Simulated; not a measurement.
The numbers below are computed, except where a source is named.
The berkelium ion Bk2+, 95 electrons, occupied as [Rn] 5f7 6d1 7p1 (not the ground configuration). Code: a radial shooting solver on a logarithmic mesh with Libxc functionals. Model: scalar-relativistic Kohn-Sham, LDA (Slater exchange, Perdew-Wang correlation), spin-unpolarised, spherical densities, point nucleus.

Normalised radial functions P(r) = r R(r), r in bohr:

r               6s       6p
0.0009821   0.0824   0.0028
0.001353    0.0985   0.0046
0.001863    0.1153   0.0075
0.002565    0.1312   0.0123
0.003532    0.1431   0.0201
0.004865    0.1457   0.0324
0.006699    0.1321   0.0509
0.009226    0.0938   0.0777
0.0127      0.0249   0.1126
0.0175     -0.0710   0.1510
0.02409    -0.1694   0.1785
0.03318    -0.2163   0.1680
0.04569    -0.1448   0.0873
0.06293     0.0615  -0.0681
0.08735     0.2773  -0.2240
0.1203      0.2329  -0.2087
0.1657     -0.1411   0.0551
0.2281     -0.4189   0.3293
0.3142     -0.0808   0.1936
0.4327      0.5239  -0.3067
0.5958      0.4067  -0.4808
0.8206     -0.4758   0.0633
1.13       -1.0574   0.7598
1.556      -0.8440   0.9246
2.143      -0.3545   0.5950
2.951      -0.0774   0.2212
4.064      -0.0077   0.0442
5.597      -0.0003   0.0039
7.708      0.0000   0.0001
10.61      0.0000   0.0000

6s: eigenvalue -79.373 eV, 5 radial nodes at r = 0.0139, 0.0580, 0.149, 0.327, 0.700 bohr, <r> = 1.30 bohr, 90 % of the charge inside 1.84 bohr. 6p: eigenvalue -46.586 eV, 4 radial nodes at r = 0.0554, 0.157, 0.359, 0.799 bohr, <r> = 1.60 bohr, 90 % of the charge inside 2.30 bohr.

The calculation behind this took 0.28 s of wall time on one thread (processor not recorded).
